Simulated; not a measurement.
`N[SiH]1SS1`. The species carries charge 0 and has multiplicity 1.

```xyz
7

N    -0.604    0.486    0.923
Si    0.179   -0.440   -0.247
S     0.145    0.077   -2.278
S     1.978    0.177   -1.126
H    -1.077    0.069    1.705
H    -0.648    1.490    0.906
H     0.027   -1.859    0.118
```

**Question.** List the harmonic frequencies (cm⁻¹, unscaled) at PBE0-D4/def2-TZVP. (Best estimate.)

**Answer.** The calculation gave: 31, 222, 241, 351, 431, 459, 598, 652, 727, 904, 951, 1566, 2284, 3627, 3733.

**Question.** Is this a minimum?

**Answer.** Yes, all 15 modes are real.

**Question.** Give the ideal-gas thermochemistry at 298.15 K and 1 bar (rigid rotor, harmonic oscillator; point group Cs, symmetry number 1).

**Answer.** Zero-point energy 100.3 kJ/mol; H(298) − E = 118.9 kJ/mol; entropy 335.7 J/(mol·K), of which translation 167.4, rotation 111.2, vibration 57.1; G(298) − E = 18.8 kJ/mol. Modes under 100 cm⁻¹ are hindered rotations or soft bends, so the harmonic entropy is rough.

**Question.** And at 400, 500, 600, 800 and 1000 K?

**Answer.** 
```tsv
T (K)	H − E (kJ/mol)	S (J/mol/K)	G − E (kJ/mol)
400	128.8	364.0	-16.8
500	139.4	387.7	-54.5
600	150.7	408.4	-94.3
800	175.0	443.1	-179.6
1000	200.6	471.7	-271.1
```

Wall times of runs on this molecule (7 atoms): PBE0-D4/def2-TZVP relaxation, 66 s; PBE0-D4/def2-TZVP vibrational analysis, 90 s. They ran on 2 threads of Arm Neoverse V2. The hosts were shared, and the program was a development build.
